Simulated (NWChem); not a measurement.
System: CH5NOSi2; SMILES [SiH3][Si@H]1N=CO1

The following NWChem deck was run.

```
start job
memory heap 200 mb stack 900 mb global 1100 mb
geometry units angstroms noautoz
  Si    -0.009006     2.005415     0.265103
  Si     0.102693    -0.162791    -0.625551
  N      1.117843    -1.364996     0.219265
  C     -0.015025    -1.898005     0.518665
  O     -1.125546    -1.242783     0.019167
  H     -0.113431     1.929797     1.744828
  H      1.218738     2.757419    -0.110181
  H     -1.197090     2.715526    -0.281069
  H      0.146278    -0.206884    -2.111185
  H     -0.206558    -2.793671     1.114926
end
basis spherical
  * library 6-31g*
end
dft
  xc b3lyp
  iterations 150
  mulliken
end
task dft energy
```

Parts of the log:

```
             Northwest Computational Chemistry Package (NWChem) 7.3.0
             --------------------------------------------------------

 C1  symmetry detected

                             Geometry "geometry" -> ""
                             -------------------------

 Output coordinates in angstroms (scale by  1.889725989 to convert to a.u.)

  No.       Tag          Charge          X              Y              Z
 ---- ---------------- ---------- -------------- -------------- --------------
    1 Si                  14.0000    -0.00584086     2.01926048     0.25420859
    2 Si                  14.0000     0.08139744    -0.15250728    -0.63047933
    3 N                    7.0000     1.13330017    -1.34651685     0.18031180
    4 C                    6.0000     0.01502794    -1.88294818     0.52503994
    5 O                    8.0000    -1.11660224    -1.23473441     0.06536281
    6 H                    1.0000    -0.05346196     1.94997566     1.73715855
    7 H                    1.0000     1.20337943     2.77473742    -0.17093175
    8 H                    1.0000    -1.21699786     2.72181963    -0.24939290
    9 H                    1.0000     0.06852623    -0.20321615    -2.11648578
   10 H                    1.0000    -0.14968887    -2.77667905     1.13211750

 Effective nuclear repulsion energy (a.u.)     273.2074612075

                                 NWChem DFT Module
                                 -----------------

 Summary of "ao basis" -> "ao basis" (spherical)
 ------------------------------------------------------------------------------
       Tag                 Description            Shells   Functions and Types
 ---------------- ------------------------------  ------  ---------------------
 Si                          6-31g*                  8       18   4s3p1d
 N                           6-31g*                  6       14   3s2p1d
 C                           6-31g*                  6       14   3s2p1d
 O                           6-31g*                  6       14   3s2p1d
 H                           6-31g*                  2        2   2s

            General Information
            -------------------
          SCF calculation type: DFT
          Wavefunction type:  closed shell.
          No. of atoms     :    10
          No. of electrons :    54
           Alpha electrons :    27
            Beta electrons :    27
          Charge           :     0
          Spin multiplicity:     1
          Use of symmetry is: off; symmetry adaption is: off
          Maximum number of iterations: 150
          AO basis - number of functions:    88
                     number of shells:    44
          Convergence on energy requested:  1.00D-06
          Convergence on density requested:  1.00D-05
          Convergence on gradient requested:  5.00D-04

              XC Information
              --------------
                         B3LYP Method XC Potential
                     Hartree-Fock (Exact) Exchange  0.200
                        Slater Exchange Functional  0.800 local
                    Becke 1988 Exchange Functional  0.720 non-local
              Lee-Yang-Parr Correlation Functional  0.810
                  VWN I RPA Correlation Functional  0.190 local

             Grid Information
             ----------------
          Grid used for XC integration:  medium
          Radial quadrature: Mura-Knowles
          Angular quadrature: Lebedev.
          Tag              B.-S. Rad. Rad. Pts. Rad. Cut. Ang. Pts.
          ---              ---------- --------- --------- ---------
          Si                  1.10       88          11.0       590
          N                   0.65       49          11.0       434
          C                   0.70       49          11.0       434
          O                   0.60       49          11.0       434
          H                   0.35       45          13.0       434
          Grid pruning is: on
          Number of quadrature shells:   548
          Spatial weights used:  Erf1

      Superposition of Atomic Density Guess
      -------------------------------------

 Sum of atomic energies:        -746.83412236

      Non-variational initial energy
      ------------------------------

 Total energy =    -748.986385
 1-e energy   =   -1574.957145
 2-e energy   =     552.763299
 HOMO         =      -0.308924
 LUMO         =       0.008303

     ---------------------------------------------
      Total Density - Mulliken Population Analysis
     ---------------------------------------------

    Atom       Charge   Shell Charges
 -----------   ------   -------------------------------------------------------
    1 Si  14    13.90   2.00  2.00  5.97  1.00  1.81  0.37  0.67  0.09
    2 Si  14    13.02   2.00  2.00  5.97  0.95  1.35  0.27  0.30  0.18
    3 N    7     7.96   2.00  0.87  2.55  0.93  1.57  0.03
    4 C    6     5.31   2.00  0.70  1.52  0.47  0.54  0.09
    5 O    8     8.85   2.00  0.94  3.04  0.95  1.90  0.02
    6 H    1     1.04   0.47  0.57
    7 H    1     1.03   0.46  0.57
    8 H    1     1.03   0.46  0.57
    9 H    1     1.07   0.47  0.60
   10 H    1     0.80   0.46  0.33

   convergence    iter        energy       DeltaE   RMS-Dens  Diis-err
 ---------------- ----- ----------------- --------- --------- ---------
 d= 0,ls=0.0,diis     1   -749.9430814774 -1.02D+03  1.75D-02  9.65D-01
 d= 0,ls=0.0,diis     2   -749.8320400191  1.11D-01  1.02D-02  2.16D+00
 d= 0,ls=0.0,diis     3   -750.0587046047 -2.27D-01  3.06D-03  6.17D-02
 d= 0,ls=0.0,diis     4   -750.0599607323 -1.26D-03  1.60D-03  5.87D-02
 d= 0,ls=0.0,diis     5   -750.0659456082 -5.98D-03  3.34D-04  9.51D-04
  Resetting Diis
 d= 0,ls=0.0,diis     6   -750.0660595538 -1.14D-04  7.20D-05  3.77D-05
 d= 0,ls=0.0,diis     7   -750.0660649409 -5.39D-06  3.85D-05  4.31D-06
 d= 0,ls=0.0,diis     8   -750.0660646513  2.90D-07  2.16D-05  6.44D-06
 d= 0,ls=0.0,diis     9   -750.0660655088 -8.58D-07  2.11D-06  6.38D-08

[...]
```

Level: B3LYP/6-31G* (spherical d). Geometry: optimised at B3LYP/6-31G* (spherical d). B3LYP is NWChem's, with the RPA form of VWN correlation.
